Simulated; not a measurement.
Results of a calculation; reference values are marked as such.
The erbium ion Er4+, configuration [Xe] 4f10. Code: a radial shooting solver on a logarithmic mesh with Libxc functionals. Model: Dirac Kohn-Sham, PW91, spin-unpolarised, spherical densities, finite nucleus; open shells are shared between the two j in proportion to 2j + 1; Fermi nuclear charge, rms radius 5.2516 fm.

Normalised radial functions P(r) = r R(r) (large component), r in bohr:

r	4d3/2	4d5/2	5p3/2
0.001475	0.0001	0.0000	0.0016
0.00169	0.0001	0.0000	0.0021
0.001936	0.0001	0.0001	0.0027
0.002218	0.0002	0.0001	0.0035
0.002562	0.0002	0.0001	0.0046
0.002935	0.0003	0.0002	0.0059
0.003362	0.0005	0.0003	0.0076
0.003883	0.0007	0.0004	0.0099
0.004449	0.0009	0.0006	0.0126
0.005097	0.0013	0.0008	0.0161
0.005886	0.0019	0.0013	0.0207
0.006744	0.0027	0.0019	0.0261
0.007726	0.0038	0.0027	0.0328
0.008852	0.0054	0.0040	0.0411
0.01022	0.0078	0.0059	0.0518
0.01171	0.0109	0.0086	0.0639
0.01342	0.0154	0.0124	0.0783
0.0155	0.0220	0.0181	0.0960
0.01775	0.0307	0.0257	0.1152
0.02034	0.0427	0.0364	0.1364
0.02349	0.0600	0.0520	0.1605
0.02691	0.0821	0.0723	0.1837
0.03083	0.1114	0.0994	0.2056
0.03533	0.1494	0.1350	0.2240
0.0408	0.2012	0.1839	0.2364
0.04674	0.2625	0.2424	0.2376
0.05355	0.3365	0.3137	0.2248
0.06185	0.4283	0.4032	0.1918
0.07085	0.5249	0.4985	0.1397
0.08118	0.6256	0.5993	0.0670
0.09375	0.7268	0.7026	-0.0289
0.1074	0.8034	0.7838	-0.1292
0.1231	0.8449	0.8327	-0.2259
0.141	0.8328	0.8306	-0.3023
0.1628	0.7418	0.7528	-0.3403
0.1865	0.5693	0.5938	-0.3186
0.2137	0.3104	0.3479	-0.2324
0.2468	-0.0435	0.0049	-0.0761
0.2828	-0.4226	-0.3685	0.1109
0.324	-0.8011	-0.7475	0.2998
0.3741	-1.1462	-1.1000	0.4531
0.4286	-1.3712	-1.3377	0.5102
0.4911	-1.4680	-1.4504	0.4557
0.5626	-1.4319	-1.4306	0.2880
0.6498	-1.2722	-1.2853	0.0147
0.7444	-1.0470	-1.0691	-0.2873
0.8529	-0.7953	-0.8211	-0.5782
0.985	-0.5433	-0.5681	-0.8214
1.128	-0.3467	-0.3672	-0.9551
1.293	-0.2013	-0.2163	-0.9827
1.493	-0.1011	-0.1105	-0.9062
1.711	-0.0468	-0.0521	-0.7615
1.96	-0.0190	-0.0216	-0.5823
2.245	-0.0066	-0.0077	-0.4040
2.593	-0.0018	-0.0022	-0.2458
2.971	-0.0004	-0.0005	-0.1376
3.404	-0.0001	-0.0001	-0.0672
3.931	0.0000	0.0000	-0.0263
4.504	0.0000	0.0000	-0.0091

4d3/2: eigenvalue -224.97 eV, 1 radial node at r = 0.243 bohr, <r> = 0.573 bohr, 90 % of the charge inside 0.861 bohr. 4d5/2: eigenvalue -216.98 eV, 1 radial node at r = 0.247 bohr, <r> = 0.584 bohr, 90 % of the charge inside 0.877 bohr. 5p3/2: eigenvalue -69.668 eV, 3 radial nodes at r = 0.0900, 0.261, 0.654 bohr, <r> = 1.41 bohr, 90 % of the charge inside 2.04 bohr.

Time and hardware: the run behind this needed 0.19 s (wall time) on one thread of Arm Neoverse N1. The host was shared with other jobs.
